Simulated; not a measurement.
Mo(NCO)4 (MoC4N4O4), 13 atoms. Hardware: 4 threads of Intel Xeon Platinum 8259CL on a shared host.

In the def2 sets Mo takes a core potential; there is no spin–orbit coupling. Correlated methods freeze 12 core orbitals; core or outer-core shells of Mo are correlated, in sets that lack core-valence functions.

Problem. How many basis functions does each of these runs have, and roughly what does it cost? PBE0-D4/def2-SVP, charge 0 singlet, energy, from earlier orbitals; BHLYP-D4/def2-TZVP, charge 0 singlet, energy, from earlier orbitals; r2SCAN-D4/def2-TZVP, charge -1 doublet at the geometry of the charge 0 singlet, energy, from earlier orbitals; r2SCAN-D4/def2-TZVP, charge 1 doublet at the geometry of the charge 0 singlet, energy, from earlier orbitals; PBE-D4/def2-TZVP, charge 1 doublet at the geometry of the charge 0 singlet, energy, from earlier orbitals; PBE-D4/def2-SVP, charge 0 singlet, energy, from earlier orbitals; PBE0-D4/def2-TZVP, charge 0 triplet, energy, from earlier orbitals; PBE-D4/def2-SVP, charge 0 singlet, relaxation, 29 steps; BHLYP-D4/def2-TZVP, charge 0 triplet, energy, from earlier orbitals; MP2/def2-SVP, charge 0 singlet, energy, from earlier orbitals; PBE-QIDH/def2-TZVP, charge 0 singlet, energy, from earlier orbitals; PBE-QIDH/def2-TZVP, charge 0 triplet, energy, from earlier orbitals.

Solution. Other jobs shared the machine, so times can vary by a factor of up to 3. A dash marks memory too small to be measured apart from the calling script's.

```json
{"run": "PBE-D4/def2-SVP, charge 0 singlet, energy, from earlier orbitals", "functions": "199", "fitting or Cholesky vectors": "2195", "wall time": "3.6 s", "peak host memory (GiB)": "–"}
{"run": "MP2/def2-SVP, charge 0 singlet, energy, from earlier orbitals", "functions": "199", "fitting or Cholesky vectors": "1983", "wall time": "6.5 s", "peak host memory (GiB)": "–"}
{"run": "PBE0-D4/def2-SVP, charge 0 singlet, energy, from earlier orbitals", "functions": "199", "fitting or Cholesky vectors": "2234", "wall time": "13 s", "peak host memory (GiB)": "1.1"}
{"run": "PBE-D4/def2-TZVP, charge 1 doublet at the geometry of the charge 0 singlet, energy, from earlier orbitals", "functions": "412", "fitting or Cholesky vectors": "2252", "wall time": "15 s", "peak host memory (GiB)": "0.9"}
{"run": "PBE-QIDH/def2-TZVP, charge 0 singlet, energy, from earlier orbitals", "functions": "412", "fitting or Cholesky vectors": "2777", "wall time": "31 s", "peak host memory (GiB)": "1.9"}
{"run": "r2SCAN-D4/def2-TZVP, charge 1 doublet at the geometry of the charge 0 singlet, energy, from earlier orbitals", "functions": "412", "fitting or Cholesky vectors": "2252", "wall time": "33 s", "peak host memory (GiB)": "1.1"}
{"run": "PBE0-D4/def2-TZVP, charge 0 triplet, energy, from earlier orbitals", "functions": "412", "fitting or Cholesky vectors": "2322", "wall time": "33 s", "peak host memory (GiB)": "2.2"}
{"run": "BHLYP-D4/def2-TZVP, charge 0 singlet, energy, from earlier orbitals", "functions": "412", "fitting or Cholesky vectors": "2697", "wall time": "42 s", "peak host memory (GiB)": "2.9"}
{"run": "BHLYP-D4/def2-TZVP, charge 0 triplet, energy, from earlier orbitals", "functions": "412", "fitting or Cholesky vectors": "2697", "wall time": "44 s", "peak host memory (GiB)": "2.4"}
{"run": "PBE-QIDH/def2-TZVP, charge 0 triplet, energy, from earlier orbitals", "functions": "412", "fitting or Cholesky vectors": "2777", "wall time": "50 s", "peak host memory (GiB)": "2.2"}
{"run": "PBE-D4/def2-SVP, charge 0 singlet, relaxation, 29 steps", "functions": "199", "fitting or Cholesky vectors": "2195", "wall time": "69 s", "peak host memory (GiB)": "–"}
{"run": "r2SCAN-D4/def2-TZVP, charge -1 doublet at the geometry of the charge 0 singlet, energy, from earlier orbitals", "functions": "412", "fitting or Cholesky vectors": "2252", "wall time": "93 s", "peak host memory (GiB)": "2.2"}
```
